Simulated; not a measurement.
The gradient vanishes at this geometry of BHN (point group C∞v).

```xyz
3

B     -0.0438    -0.0021    -0.0036
N      1.2536     0.0603     0.1025
H     -1.2099    -0.0582    -0.0989
```
Charge 0, spin multiplicity 2.

Problem. Minimum or saddle, according to frozen-core MP2/def2-TZVP, unrestricted as run?

Solution. Minimum. Vibrational wavenumbers (cm⁻¹): 659, 663, 1870, 2931. Another start of this set ends 1.04 eV lower at this level (bonds 1 B–N, 1 H–N; C∞v). At this point <S²> of the reference = 0.78.
